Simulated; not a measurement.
Consider the substitution at a C–C bond: `CC(O)O[SiH3]` + `S[CH2][ZnH]` → `CS[CH2][ZnH]` + `OCO[SiH3]`.

Isolated molecules relaxed with PBE0-D4/def2-TZVP; ΔE leaves out vibrations. CCSD(T)/CBS adds triple-zeta CCSD(T) − MP2 to the extrapolated MP2 energy (def2 sets, frozen cores). DFT in def2-TZVPP. B3LYP here is the variant with VWN-RPA as its local correlation; programs differ in this. Scalar relativity is left out up to krypton. One conformer a species, not always the lowest.

| level | ΔE (kJ/mol) | difference from CCSD(T)/CBS |
| --- | --- | --- |
| ωB97X-V | 27.0 | 0.1 |
| ωB97M-V | 27.7 | 0.8 |
| PBE | 21.6 | -5.3 |
| r2SCAN | 25.6 | -1.3 |
| B3LYP | 23.9 | -3.0 |
| HF/def2-TZVPP | 28.2 | 1.3 |
| CCSD(T)/def2-TZVPP | 28.5 | 1.6 |
| MP2/def2-QZVPP | 24.8 | -2.1 |
| SCS-MP2/def2-QZVPP | 24.7 | -2.2 |
| CCSD/CBS(def2) | 27.9 | 1.0 |
| CCSD(T)/CBS | 26.9 | 0 |

Largest T1 diagnostic among the species: 0.014.

Wall-clock times of runs on species here: CCSD(T)/def2-TZVPP single point (2 runs), 2.1 to 3.7 min each. They ran on 2 to 4 threads of Arm Neoverse V1 or Arm Neoverse V2. Shared hosts; development build.
